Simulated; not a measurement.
The numbers below are computed, except where a source is named.
Dispersion coefficients C6 (hartree bohr^6) between ground-configuration atoms and ions, from the Casimir-Polder integral (3/pi) of alpha_A(iw) alpha_B(iw). Code: a radial shooting solver on a logarithmic mesh with Libxc functionals. Model: scalar-relativistic Kohn-Sham, LDA (Slater exchange, VWN5 correlation), spin-unpolarised, spherical densities, finite nucleus; Fermi nuclear charge, rms radius of each element as measured or else 0.836 A^(1/3) + 0.57 fm. Response by self-consistent Sternheimer equations with the Hartree and adiabatic LDA kernel, the relativistic mass of each level held fixed and spin-orbit coupling left out. For heavy and open-shell atoms this level of theory can miss by tens of per cent.

\begin{tabular}{lrrrrr}
C6 & Ho+ & B2+ & Lu3+ & Gd & Ra+ \\ \hline
Ho+ & 476.8 &  &  &  &  \\
B2+ & 60.78 & 8.003 &  &  &  \\
Lu3+ & 75.45 & 9.987 & 22.20 &  &  \\
Gd & 991.3 & 125.1 & 139.4 & 2093 &  \\
Ra+ & 699.9 & 88.96 & 109.1 & 1459 & 1029 \\
\end{tabular}

Static polarisabilities (bohr^3): Ho+ ([Xe] 4f11 6s1) 59.85, B2+ ([He] 2s1) 6.280, Lu3+ ([Xe] 4f14) 4.514, Gd ([Xe] 4f7 5d1 6s2) 140.2, Ra+ ([Rn] 7s1) 92.56. The combination rule 2 Ca Cb / ((alpha_b/alpha_a) Ca + (alpha_a/alpha_b) Cb) gives 87.73 for B2+-Ra+, against 88.96 from the integral.

Timing: 5 timed runs behind this took 0.12 to 1.2 s of wall time each (median 1 s), on one thread (processor not recorded).
